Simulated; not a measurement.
Input (CCSD(T)/aug-cc-pVDZ):

Input:
```yaml
crystal:
  periodic: [false, false, false]
  atoms:
    - {symbol: C, position_ang: [-1.39021031, -0.64841379, 1.00566775]}
    - {symbol: C, position_ang: [-0.61698583, 0.42726344, 0.26481970]}
    - {symbol: F, position_ang: [-1.25630931, 0.71903126, -0.93264633]}
    - {symbol: C, position_ang: [0.82179664, -0.00549832, 0.03098808]}
    - {symbol: O, position_ang: [1.61717138, -0.09439175, 0.92946768]}
    - {symbol: O, position_ang: [1.09687490, -0.30006465, -1.24752609]}
    - {symbol: H, position_ang: [-1.44270428, -1.55691893, 0.40484790]}
    - {symbol: H, position_ang: [-0.89788714, -0.87332865, 1.95108082]}
    - {symbol: H, position_ang: [-2.40214268, -0.29721984, 1.20389170]}
    - {symbol: H, position_ang: [-0.57715098, 1.34961727, 0.84881318]}
    - {symbol: H, position_ang: [2.02669552, -0.57788799, -1.27920265]}
basis:
  gaussian:
    orbitals: aug-cc-pVDZ
magnetization: {spin_polarized: false}
correlation: {method: ccsd_t, electrons: outside_noble_gas}
output: {forces: true}
```

Output:

```
Functional definition: HF
integrals: 0.76 GiB planned
1782 factors; integrals over basis functions are off by at most 7.0e-4 eV
mean field: 1.01 GiB planned
mean field evaluation 1: about -9947.6879 eV, gradient 4.7e1 eV
mean field evaluation 2: about -9947.7656 eV, gradient 4.8e1 eV
mean field evaluation 4: about -9952.4655 eV, gradient 5.2e0 eV
mean field evaluation 8: about -9952.5521 eV, gradient 5.1e-1 eV
mean field evaluation 16: about -9952.5538 eV, gradient 1.1e-6 eV
mean field -9952.55384463 eV, -365.7496077070 hartree, gradient 1.1e-6 eV, S^2 0.000000; 0 other end points of the search recorded, 0 dependent functions left out
6 core orbitals not correlated
reference -9952.55384463 eV, -365.7496077070 hartree; 18, 18 occupied and 159, 159 virtual orbitals, 1782 factors
densities: 4.92 GiB planned
second order -27.64787695 eV of doubles, -0.00000000 eV of singles
coupled cluster: 2.62 GiB planned
cycle   1  -27.65787476 eV  change   -1.0e-2 eV  update   1.3e-1
cycle   2  -28.36796531 eV  change   -7.1e-1 eV  update   3.9e-2
cycle   3  -28.55589554 eV  change   -1.9e-1 eV  update   2.1e-2
cycle   4  -28.54514456 eV  change    1.1e-2 eV  update   4.8e-3
cycle   5  -28.54196275 eV  change    3.2e-3 eV  update   2.2e-3
cycle   6  -28.54306731 eV  change   -1.1e-3 eV  update   6.5e-4
cycle   7  -28.54288086 eV  change    1.9e-4 eV  update   2.6e-4
cycle   8  -28.54269096 eV  change    1.9e-4 eV  update   8.5e-5
cycle   9  -28.54271858 eV  change   -2.8e-5 eV  update   3.5e-5
cycle  10  -28.54273819 eV  change   -2.0e-5 eV  update   1.4e-5
cycle  11  -28.54272321 eV  change    1.5e-5 eV  update   6.2e-6
perturbative correction -0.96997002 eV, -0.0356457406 hartree
the calculation of the forces begins
Total energy: -9982.06653786 eV, -366.8341791788 hartree
Atom 0 at    -1.390210    -0.648414     1.005668 Å, force     0.035191     0.030198    -0.058753 eV/Å
Atom 1 at    -0.616986     0.427263     0.264820 Å, force     0.103379    -0.079063     0.172455 eV/Å
Atom 2 at    -1.256309     0.719031    -0.932646 Å, force    -0.254332     0.109542    -0.519357 eV/Å
Atom 3 at     0.821797    -0.005498     0.030988 Å, force    -0.690188     0.138742    -0.501428 eV/Å
Atom 4 at     1.617171    -0.094392     0.929468 Å, force     0.961084    -0.094488     1.204726 eV/Å
Atom 5 at     1.096875    -0.300065    -1.247526 Å, force    -0.091956    -0.122881    -0.816267 eV/Å
Atom 6 at    -1.442704    -1.556919     0.404848 Å, force    -0.010889    -0.394392    -0.281095 eV/Å
Atom 7 at    -0.897887    -0.873329     1.951081 Å, force     0.235969    -0.086512     0.424894 eV/Å
Atom 8 at    -2.402143    -0.297220     1.203892 Å, force    -0.436705     0.160939     0.082944 eV/Å
Atom 9 at    -0.577151     1.349617     0.848813 Å, force     0.022882     0.369599     0.233998 eV/Å
Atom 10 at     2.026696    -0.577888    -1.279203 Å, force     0.125565    -0.031685     0.057884 eV/Å
Dipole moment:    -0.037084    -0.122719     0.065139 e Å
```
